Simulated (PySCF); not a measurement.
Mo(CO)6, C6MoO6 (singlet state).
Bonds: Mo1–C2, Mo1–C4, Mo1–C6, Mo1–C8, Mo1–C10, Mo1–C12, C2–O3, C4–O5, C6–O7, C8–O9, C10–O11, C12–O13.

Theory: PySCF, PBE0-D3(BJ)/def2-SVP geometry optimisation, gas phase, def2 core potentials past Kr.

Task: List the bond lengths and angles at this level.

Result: 
```
                   bond  length (Å)
Mo1–C2 and 5 like bonds       2.053
 C2–O3 and 5 like bonds       1.141
```

Bonds in one row agree within 0.01 Å and their mean is given. A selection of angles:
```
    angle  degrees
C2–Mo1–C4    179.9
C2–Mo1–C6     90.1
Mo1–C2–O3    179.9
```

Mo1 (molybdenum bonded to 6 C) is octahedral (the three widest angles are 179.9°, 179.9° and 179.9°, the others run from 89.9° to 90.1°). All 6 C–Mo bonds measure 2.053 Å. All 6 C–O bonds measure 1.141 Å.

Point group: Oh (tolerance 0.08 Å). Stationary, but not proved a minimum.

The run took 3.8 min of wall time on one thread, Arm Neoverse V2 (aarch64), shared host with 96 logical CPUs at a one-minute load of 21, and the process peaked at 1.0 GiB of memory. That covers the optimisation of the geometry.
